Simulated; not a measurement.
The numbers below are computed, except where a source is named.
Task: Numerical settings for the nobelium ion No+, [Rn] 5f14 7s1. Code: a radial shooting solver on a logarithmic mesh with Libxc functionals. Model: scalar-relativistic Kohn-Sham, PBE, spin-polarised, spherical densities, point nucleus; open shells are filled with parallel spins first (spin-orbit coupling, left out, can overturn this in heavy ions). The defaults (mesh step 0.008 in ln r, mesh end at 40 bohr or more with all orbitals vanishing there, Anderson mixing 0.5 over 9 steps, residual threshold near 1e-9 with the energy settled to 1e-9 hartree or 1e-11 of itself, here a cap of 54 iterations) give E = -36592.247 hartree and 7s at -10.130 eV in 16 iterations. Times are rough (one thread of a shared host). One setting is changed at a time: mesh step in ln r 0.005; mesh step in ln r 0.02; mesh step in ln r 0.012; mesh end (bohr) 3; mesh end (bohr) 20; residual threshold 0.01; residual threshold 0.001; mixing 0.01; linear mixing, mixing 0.2; linear mixing, mixing 1; mixing history 2; iteration cap 8. Which runs fail to converge, and which converge to a wrong energy?

Result: Not converged within the cap: linear mixing, mixing 0.2; linear mixing, mixing 1; iteration cap 8. Settled on a wrong energy, with an occupied level pushed above zero by the early mesh end: mesh end (bohr) 3 (+1.71 hartree). Apart from these: no run marked as converged misses the energy by more than 1 mhartree.

Run times: 13 timed runs behind this (4 unconverged or failed) lasted 0.23 to 5.5 s of wall time each (median 0.4 s), on one thread of Intel Xeon Platinum 8559C. The machines were shared with other jobs.
